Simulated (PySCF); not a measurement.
**Identify the compound**

Molecular formula: C₅H₅NO₂Si. Simulated spectra:

1H NMR (300 MHz, computed): δ 8.17 (d, 1H), 7.50 (d, 1H), 6.97 (m, 1H), 5.71 (s, 2H).

13C{1H} NMR (computed): δ 162.8, 146.5, 145.7, 124.6, 121.4.

PySCF 2.14.0 with density-fitted response routines calculation with geometry: GFN2-xTB and σ from GIAO-PBE0/pcSseg-1; non-relativistic, gas phase, a single conformation, one averaged value for each set of equivalent atoms.

Shifts are taken against calculated references (same method and geometry level): TMS for 1H (σ = 31.72 ppm) and 13C (σ = 186.93 ppm).

Which of these isomers gave the spectra?
A. N#C[Si@@H](C=O)/C=C\C=O
B. C#C[Si@H](O)c1ccno1
C. N#C[Si@H]1C=C(OC=O)C1
D. c1cnc2c(c1)O[SiH2]O2
E. C#C[C@@H](C#N)C(=O)O[SiH3]
F. C#C/C=C(/C#N)O[SiH2]O

## Answers

D. 

- The formula gives 5 degrees of unsaturation (2 rings in the answer).
- 5 carbon signals for 5 carbons: no two carbons are equivalent.
- Carbon types of the structure: 2 × C, 3 × CH, leaving 2 H on heteroatoms.
- δC 162.8, 146.5: aromatic carbon bearing oxygen; an ipso carbon deshielded by its heteroatom.
- δC 145.7: aromatic CH next to a ring nitrogen; the adjacent pyridine-type nitrogen withdraws density from it.
- δC 124.6, 121.4: aromatic CH.
- δH 8.17: hydrogen on an aromatic CH next to a ring nitrogen; ring current plus the neighbouring ring nitrogen.
- δH 7.50, 6.97: hydrogen on an aromatic CH.

The others: C#C[Si@H](O)c1ccno1 has carbons computed at 177.0, 152.8, 118.8, 103.2, 90.1; C#C[C@@H](C#N)C(=O)O[SiH3] would give 3 signals for carbon-bound and other non-exchanging H, not 4; N#C[Si@@H](C=O)/C=C\C=O would give 5 signals for carbon-bound and other non-exchanging H, not 4; C#C/C=C(/C#N)O[SiH2]O would give 3 signals for carbon-bound and other non-exchanging H, not 4; N#C[Si@H]1C=C(OC=O)C1 would give 5 signals for carbon-bound and other non-exchanging H, not 4.

Shifts are as computed. Against solution values, carbons near 30 ppm lie about +3 ppm off and those near 130 ppm about +5 ppm. Of 1211 compounds with measured shifts, 218 miss one by over three times the rms of a fit or turn the order of signals round; such compounds aren't used in these exercises. Multiplicities follow the n + 1 count of equivalent neighbours, as no J values were calculated; m marks all less simple cases, F and P coupling included.

Timing: 6 timed runs behind this (PBE0/pcSseg-1 NMR shielding; inputs of 14 atoms) needed 20 to 99 s of wall time each (median 29 s), on one thread of various Arm Neoverse and Intel Xeon processors. The hosts were shared with other jobs.
